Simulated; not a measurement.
All-electron atom: Mc I in [Rn] 5f14 6d10 7s2 7p3 (a chosen configuration; the ground configuration is not known). Calculated with a radial shooting solver on a logarithmic mesh with Libxc functionals: scalar-relativistic Kohn-Sham, PBEsol, spin-polarised, spherical densities, finite nucleus; open shells are filled with parallel spins first (spin-orbit coupling, left out, can overturn this in heavy ions); Fermi nuclear charge, rms radius 6.1 fm (estimated from 0.836 A^(1/3) + 0.57 fm).

Radial electron density D(r) = 4 pi r^2 rho(r):

```
   r/bohr * D(r) (the largest magnitude, 243, reaches the edge; | marks zero)
 0.001141 |                   *
 0.001583 |                          *
  0.00218 |                                *
 0.003003 |                                     *
 0.004135 |                                         *
 0.005695 |                                        *
 0.007842 |                                     *
  0.01089 |                                  *
  0.01499 |                                    *
  0.02065 |                                              *
  0.02843 |                                                      *
  0.03916 |                                                 *
  0.05392 |                                          *
  0.07485 |                                                   *
   0.1031 |                                                  *
    0.142 |                                     *
   0.1955 |                                          *
   0.2692 |                               *
   0.3708 |                 *
   0.5106 |                 *
   0.7088 |          *
   0.9761 |     *
    1.344 |   *
    1.851 | *
    2.549 |*
    3.511 *
    4.873 *
    6.711 *
    9.242 *
```

D(r) has 5 maxima, at r = 0.00478, 0.0296, 0.0871, 0.203, 0.468 bohr, and minima at 0.0116, 0.0531, 0.148, 0.386 bohr, inside which lie 1.77, 10.48, 30.18, 62.90 electrons.

Time and hardware: the run behind this took 0.53 s of wall time on one thread (processor not recorded).
